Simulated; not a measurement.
Task: Calculated with a radial shooting solver on a logarithmic mesh with Libxc functionals: non-relativistic Kohn-Sham, LDA (Slater exchange, Perdew-Wang correlation), spin-polarised, spherical densities, point nucleus; open shells are filled with parallel spins first (spin-orbit coupling, left out, can overturn this in heavy ions). Response by self-consistent Sternheimer equations with the Hartree and adiabatic LDA kernel. For heavy and open-shell atoms this level of theory can miss by tens of per cent. Estimate the static dipole polarisabilities of Tl ([Hg] 6p1) and Th ([Rn] 6d2 7s2) and the C6 coefficients of the three pairs.

Result: alpha = 79.65 and 209.2 bohr^3; C6 = 902.2 (Tl-Tl), 1864 (Tl-Th), 4017 (Th-Th) hartree bohr^6.

Run times: of two timed runs behind this, the shorter needed 3.4 s of wall time and the longer 4 s, on one thread (processor not recorded).
